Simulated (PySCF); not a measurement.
## The potential of point charges around `O=S(=O)(O)[C@@H]1CO[SiH2]S1`

Species: `O=S(=O)(O)[C@@H]1CO[SiH2]S1`. Coordinates (GFN2-xTB, Å) and charges (e) from the PBE0/pcSseg-1 density (PySCF):

```json
{"atom": "O1", "x": "-0.588", "y": "-1.091", "z": "1.468", "Mulliken": "-0.4989", "IAO": "-0.8452", "Hirshfeld": "-0.2600", "ESP-fitted": "-0.4364"}
{"atom": "S2", "x": "-1.343", "y": "-0.560", "z": "0.383", "Mulliken": "+1.2281", "IAO": "+2.1370", "Hirshfeld": "+0.5480", "ESP-fitted": "+1.0974"}
{"atom": "O3", "x": "-1.964", "y": "-1.467", "z": "-0.535", "Mulliken": "-0.5291", "IAO": "-0.8821", "Hirshfeld": "-0.3129", "ESP-fitted": "-0.5342"}
{"atom": "O4", "x": "-2.508", "y": "0.374", "z": "0.983", "Mulliken": "-0.4438", "IAO": "-0.7259", "Hirshfeld": "-0.2063", "ESP-fitted": "-0.6038"}
{"atom": "C5", "x": "-0.327", "y": "0.637", "z": "-0.535", "Mulliken": "-0.5557", "IAO": "-0.4158", "Hirshfeld": "-0.0502", "ESP-fitted": "-0.3813"}
{"atom": "C6", "x": "0.736", "y": "-0.190", "z": "-1.234", "Mulliken": "+0.1624", "IAO": "-0.0594", "Hirshfeld": "+0.0033", "ESP-fitted": "-0.1823"}
{"atom": "O7", "x": "1.694", "y": "-0.614", "z": "-0.319", "Mulliken": "-0.6139", "IAO": "-0.6370", "Hirshfeld": "-0.2283", "ESP-fitted": "-0.3729"}
{"atom": "Si8", "x": "1.903", "y": "0.211", "z": "1.070", "Mulliken": "+0.8189", "IAO": "+0.9454", "Hirshfeld": "+0.3815", "ESP-fitted": "+0.7458"}
{"atom": "S9", "x": "0.400", "y": "1.722", "z": "0.681", "Mulliken": "-0.1868", "IAO": "-0.1692", "Hirshfeld": "-0.0897", "ESP-fitted": "-0.2074"}
{"atom": "H10", "x": "-3.360", "y": "0.151", "z": "0.604", "Mulliken": "+0.2655", "IAO": "+0.3897", "Hirshfeld": "+0.1931", "ESP-fitted": "+0.4684"}
{"atom": "H11", "x": "-0.984", "y": "1.172", "z": "-1.213", "Mulliken": "+0.1995", "IAO": "+0.1936", "Hirshfeld": "+0.0648", "ESP-fitted": "+0.2686"}
{"atom": "H12", "x": "0.263", "y": "-1.072", "z": "-1.682", "Mulliken": "+0.1611", "IAO": "+0.1706", "Hirshfeld": "+0.0483", "ESP-fitted": "+0.1948"}
{"atom": "H13", "x": "1.226", "y": "0.401", "z": "-2.018", "Mulliken": "+0.1422", "IAO": "+0.1517", "Hirshfeld": "+0.0517", "ESP-fitted": "+0.1698"}
{"atom": "H14", "x": "1.686", "y": "-0.601", "z": "2.240", "Mulliken": "-0.0546", "IAO": "-0.1110", "Hirshfeld": "-0.0636", "ESP-fitted": "-0.0885"}
{"atom": "H15", "x": "3.162", "y": "0.936", "z": "0.978", "Mulliken": "-0.0951", "IAO": "-0.1425", "Hirshfeld": "-0.0798", "ESP-fitted": "-0.1379"}
```

Points outside the species (Å): A (-4.0, -2.1, -4.2); B (-0.7, -4.7, -0.3); C (-3.1, 4.1, 7.2).

Task: Find the potential V = 14.3996 V·Å × Σ q/r of each set of charges at these points.

Result: In volts:

```tsv
point	nearest atom	distance (Å)	Mulliken	IAO	Hirshfeld	ESP-fitted
A	O3	4.24	-0.083	-0.128	-0.053	-0.011
B	O3	3.48	-0.430	-0.667	-0.338	-0.442
C	O4	7.27	-0.041	+0.006	+0.015	-0.050
```

Task: How far are the other sets from the ESP-fitted one at these points?

Result: Root-mean-square difference: Mulliken 0.042 V, Hirshfeld 0.075 V, IAO 0.149 V. The ESP scheme is a least-squares fit of atom-centred charges to the potential on four shells outside the van der Waals surface, with the total charge fixed.

Task: What energy would a point charge of -2 e have at B in the field of the ESP charges, leaving out polarisation?

Result: +0.885 eV = +85.4 kJ/mol, a repulsion.

Isolated species at its GFN2-xTB geometry (one conformer only).

The run behind these numbers computed NMR shieldings as well. The run took 76 s wall on an Arm Neoverse N1 with one thread, shared host with 64 logical CPUs at a one-minute load of 63, and the process peaked at 0.92 GiB of memory.
